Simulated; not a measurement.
Input (PBE0/def2-TZVP):

Input:
```yaml
crystal:
  periodic: [false, false, false]
  atoms:
    - {symbol: Ce, position_ang: [0.00000000, 0.00000000, 0.00000000]}
basis:
  gaussian:
    orbitals: def2-TZVP
hamiltonian:
  xc: {name: PBE0}
total_charge: 1
magnetization: {spin_polarized: true, initial_magnetization: 1}
scf: {lower_state_search: full}
```

End of the output:

```
mean field evaluation 736: about -12916.8619 eV, gradient 3.6e0 eV
mean field evaluation 768: about -12916.8240 eV, gradient 2.7e-3 eV
mean field evaluation 800: about -12914.3673 eV, gradient 1.7e1 eV
mean field evaluation 832: about -12907.0613 eV, gradient 5.0e1 eV
mean field evaluation 864: about -12916.7658 eV, gradient 8.2e-1 eV
mean field evaluation 896: about -12916.9065 eV, gradient 1.6e-1 eV
mean field evaluation 928: about -12917.1404 eV, gradient 7.1e-2 eV
mean field evaluation 960: about -12916.9405 eV, gradient 3.0e-3 eV
mean field evaluation 992: about -12912.4025 eV, gradient 4.9e1 eV
mean field evaluation 1024: about -12916.4108 eV, gradient 2.2e0 eV
mean field evaluation 1056: about -12916.8199 eV, gradient 1.2e-1 eV
mean field evaluation 1088: about -12916.9376 eV, gradient 4.2e-2 eV
mean field -12917.14512908 eV, -474.6963279383 hartree, gradient 1.6e-6 eV, S^2 1.751417; 42 other end points of the search recorded, 0 dependent functions left out
reference -12917.14514871 eV, -474.6963286598 hartree; 15, 14 occupied and 78, 79 virtual orbitals, 891 factors
Total energy: -12917.14514871 eV, -474.6963286598 hartree
```

The determinant is spin-contaminated: <S^2> is 1.75 against 0.75 for a pure doublet. It is a broken-symmetry mixture of doublet and quartet, run with one more up than down electron; the ground state of Ce+ is a quartet.
